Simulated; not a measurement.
Stretching the Ge1–H2 bond in GeH2 (SMILES [GeH2]) (multiplicity 1 held, fragments rigid). Energies count from the point at 1.599 Å.
Geometry at that point (charge 0, multiplicity 1):
```xyz
3

Ge     0.0066    -0.0005     0.0658
H     -0.1232    -1.1290    -1.0600
H     -0.0886     1.1454    -1.0458
```

R- and RO- levels are restricted; in cc, def2 and unpolarised 6-31G sets they are followed outwards from rest. U- levels take the lowest unrestricted solution at each point, which mixes spins at long bonds. Curves can end on different states.

Frozen-core correlation. Filled d and f shells under p-block atoms count as core.

The values were computed with an electronic-structure code (Gaussian basis) for Hartree–Fock, density functionals and correlated methods.

One of these levels gives 297.7 kJ/mol for the energy at R = 5.118 Å. Which one is it?
A) U-PBE/cc-pVTZ
B) U-HF/cc-pVTZ
C) R-CCSD(T)/cc-pVTZ

A, U-PBE/cc-pVTZ. The others give 218.5 (U-HF/cc-pVTZ), 240.1 (R-CCSD(T)/cc-pVTZ). The R-CCSD(T) value is a failure of the method, not the bond's true energy: this far out the closed-shell reference breaks down and the perturbative triples overshoot, pulling the energy too low.

Doubts at one or more of the structures used: a spin-contaminated determinant (U-HF/cc-pVTZ, U-PBE/cc-pVTZ); a restricted determinant that unrestricted orbitals would lower (R-CCSD(T)/cc-pVTZ); other coupled-cluster roots lie near (R-CCSD(T)/cc-pVTZ); T1 above 0.05 (R-CCSD(T)/cc-pVTZ).

The program is a code for electronic structure.
